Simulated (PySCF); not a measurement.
Isomers of C11H12, from PBE0-D3(BJ)/def2-SVP geometry optimisation, gas phase (PySCF). One conformer each, no zero-point energy, no frequencies.

Problem. Which isomer lies lowest at this level?
A. `[CH2:1]=[CH:2][c:3]1[cH:4][cH:5][cH:6][c:7]([CH:8]2[CH2:9][CH2:10]2)[cH:11]1` with C1–C2–C3–C4 -1°, C6–C7–C8–C9 -34°: A = 2940, B = 603.0, C = 520.8 MHz, dipole 0.68 D
B. `[CH2:1]=[CH:2][c:3]1[cH:4][cH:5][cH:6][c:7]([C:8](=[CH2:9])[CH3:10])[cH:11]1` with C1–C2–C3–C4 -176°, C6–C7–C8–C9 149°: A = 1860, B = 769.7, C = 560.1 MHz, dipole 0.49 D
C. `[CH2:1]=[C:2]1[CH:3]=[CH:4][CH:5]=[C:6]([CH:7]2[CH2:8][CH2:9]2)[CH:10]=[CH:11]1` with C5–C6–C7–C8 -35°: A = 2956, B = 634.6, C = 544.8 MHz, dipole 1.52 D
D. `[CH2:1]=[C:2]1[CH2:3][C@:4]1([CH3:5])[c:6]1[cH:7][cH:8][cH:9][cH:10][cH:11]1` with C3–C4–C6–C7 129°: A = 2189, B = 800.8, C = 656.1 MHz, dipole 0.49 D
E. `[CH:1]#[C:2][C:3](=[CH2:4])[CH2:5][C:6](=[CH2:7])/[CH:8]=[CH:9]/[CH:10]=[CH2:11]` with C2–C3–C5–C6 -53°, C3–C5–C6–C7 109°, C5–C6–C8–C9 0°, C8–C9–C10–C11 -179°: A = 1447, B = 684.4, C = 563.7 MHz, dipole 0.26 D

Solution. B. That is `C=Cc1cccc(C(=C)C)c1`, 3.8 kcal/mol below the next.

```csv
SMILES,mapped SMILES,E (Eh),relative (kcal/mol),relative (kJ/mol),dipole (D)
C=Cc1cccc(C(=C)C)c1,[CH2:1]=[CH:2][c:3]1[cH:4][cH:5][cH:6][c:7]([C:8](=[CH2:9])[CH3:10])[cH:11]1,-425.56329,0.0,0.0,0.49
C=Cc1cccc(C2CC2)c1,[CH2:1]=[CH:2][c:3]1[cH:4][cH:5][cH:6][c:7]([CH:8]2[CH2:9][CH2:10]2)[cH:11]1,-425.55722,3.8,16.0,0.68
C=C1C[C@]1(C)c1ccccc1,[CH2:1]=[C:2]1[CH2:3][C@:4]1([CH3:5])[c:6]1[cH:7][cH:8][cH:9][cH:10][cH:11]1,-425.54126,13.8,57.8,0.49
C=C1C=CC=C(C2CC2)C=C1,[CH2:1]=[C:2]1[CH:3]=[CH:4][CH:5]=[C:6]([CH:7]2[CH2:8][CH2:9]2)[CH:10]=[CH:11]1,-425.50981,33.6,140.4,1.52
C#CC(=C)CC(=C)/C=C/C=C,[CH:1]#[C:2][C:3](=[CH2:4])[CH2:5][C:6](=[CH2:7])/[CH:8]=[CH:9]/[CH:10]=[CH2:11],-425.43772,78.8,329.7,0.26
```

As drawn, the lowest has an aromatic ring, which the highest lacks; the highest has a C≡C bond, which the lowest lacks.

Time and hardware: 5 timed runs behind this (PBE0-D3(BJ)/def2-SVP geometry optimisation; inputs of 23 atoms) took 59 s to 13 min of wall time each (median 93 s), on 1 to 2 threads of AMD EPYC 9B45 or Intel Xeon 6975P-C (where recorded). Some hosts were shared, so the times are rough.
